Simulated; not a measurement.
An input meant for Ge(SiH3)2H2 (Si2GeH8) (charge 0, singlet).

```yaml
crystal:
  periodic: [true, true, true]
  atoms:
    - {symbol: Ge, position_ang: [-0.809080, 0.032293, -0.574795]}
    - {symbol: Si, position_ang: [-0.834728, -0.026658, 1.818296]}
    - {symbol: H, position_ang: [-0.153846, -1.279544, 2.300787]}
    - {symbol: H, position_ang: [-2.242904, -0.003806, 2.349673]}
    - {symbol: H, position_ang: [-0.091178, 1.163976, 2.362051]}
    - {symbol: Si, position_ang: [1.442985, 0.002358, -1.386161]}
    - {symbol: H, position_ang: [2.135548, -1.247060, -0.911356]}
    - {symbol: H, position_ang: [2.188566, 1.196789, -0.853642]}
    - {symbol: H, position_ang: [1.481481, 0.037040, -2.890540]}
    - {symbol: H, position_ang: [-1.530334, 1.315116, -1.076047]}
    - {symbol: H, position_ang: [-1.586500, -1.190504, -1.138266]}
basis:
  gaussian: {orbitals: cc-pVDZ}
hamiltonian: {xc: {name: RPBE}}
output: {forces: true}
```

```sh
$ dft run in.yaml --threads 4 --pin off --events-out ev --progress --plain --max-ram 3916MiB
```

Output, abridged:

```
Error: YAML parse error: error: line 2 column 3: crystal: missing field `lattice` (a structure is typed as `lattice` and `atoms`, a molecule's as `atoms` in Å alone, or read from a run's directory, `checkpoint`)
 --> <input>:2:3
1 | crystal:
2 |   periodic: [true, true, true]
3 |   atoms:
4 |     - {symbol: Ge, position_ang: [-0.809080, 0.032293, -0.574795]}
```

In this input the species is marked periodic without a cell. The input was rejected before any iteration.

Run time: the calculation behind this (11 atoms in its input) lasted 0.05 s of wall time on 4 threads of Arm Neoverse V2. The host was shared, so the time is rough. The program was a development build.
